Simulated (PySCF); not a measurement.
Compound: C2H6Si2.
SMILES: `[SiH3]C#C[SiH3]`

Theory: MP2 and CCSD/aug-cc-pVDZ in PySCF, restricted Hartree–Fock reference, 12 core orbitals frozen, non-relativistic, gas phase, PBE0-D3(BJ)/def2-SVP geometry.

E(HF) = -657.04920 Eh.

How large is the problem?

154 basis functions and 46 electrons; 12 orbitals frozen, which leaves o = 11 correlated occupied and v = 131 virtual orbitals. That is o·v = 1441 singles and o·v(o·v + 1)/2 = 1038961 distinct closed-shell doubles amplitudes before symmetry; the costliest CCSD step grows as o²v⁴ = 3.6 × 10^10.

What are the MP2 and CCSD correlation energies?

MP2 -0.4718 Eh and CCSD -0.5249 Eh, which gives totals of -657.52097 and -657.57409 Eh. That is 0.649 eV for each correlated electron at CCSD (1378 kJ/mol in all, 0.080 % of the total energy); MP2 gives 89.9 % of the CCSD value.

What is the T1 diagnostic?

0.0125, below the customary warning level of 0.02. It is the norm of the spatial-orbital singles amplitudes over the root of the number of correlated electrons, so the norm is 0.059.

Connected triples and the basis-set limit are missing.

The job also held the EOM ionisation roots. The run took 2.7 min of wall time on one thread of an Arm Neoverse V2 (shared host).
